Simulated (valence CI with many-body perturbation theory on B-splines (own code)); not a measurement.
# Ac LI in brief

Calculated by relativistic CI+MBPT: three valence electrons over a frozen Dirac-Fock core [Kr], a basis of 7 s, 7 p, 8 d, 6 f, 4 g, 1 h functions for each j, with the one-electron correlation potential Σ1 (screened to all orders), the two-electron term Σ2, the three-electron term Σ3, Breit, model QED; selected single and double excitations, second order for the rest, scaled by the run's own slope (own B-spline code, finite nucleus).

The last digits are not significant, and no measured levels were compared; by estimate large intervals hold to a few tenths of a per cent, small ones and those within an open d or f shell to about a per cent. The list stops below the first excitations out of the core.

Levels are named by their leading jj configuration (3d3/2^4 stands for four electrons in 3d with j = 3/2), which in mixed levels can hold well under half, so a name can repeat and another be missing.

Rates and lifetimes use the calculated energies. Strong lines usually hold to 10 to 20 %, long lifetimes can be off by a factor of two.

(1) What is the ground level?

(2) How well does LS coupling describe the low levels?

(3) What is the ionisation energy?

(4) Name the longest-lived excited levels whose lifetime is computed, and their main decay.

Results:

(1) (4d3/2^3) J=3/2, composition 41 % 4d3 4F + 41 % 4d3 2D + 12 % 4d3 2P, g = 0.742.

(2) Among the lowest 19 levels the leading LS term, summed over configurations, holds 57 % on average. For single configurations the figures are 57 % in LS and 99 % in jj coupling. Terms mix most in the J = 3/2 level at 47.92 eV, where the leading one holds 38 %.

(3) 2834.2 eV; NIST lists 2833 ± 4 eV (theoretical).

(4) (4d3/2^2 4d5/2) J=9/2 at 50.49 eV lives 4770 s, mostly by E2 to (4d3/2^2 4d5/2) J=5/2.

Run time: the calculation behind this needed 32 s (wall time) on one thread of Intel Xeon at 2.3 GHz. The host was shared with other jobs, which can slow a run.
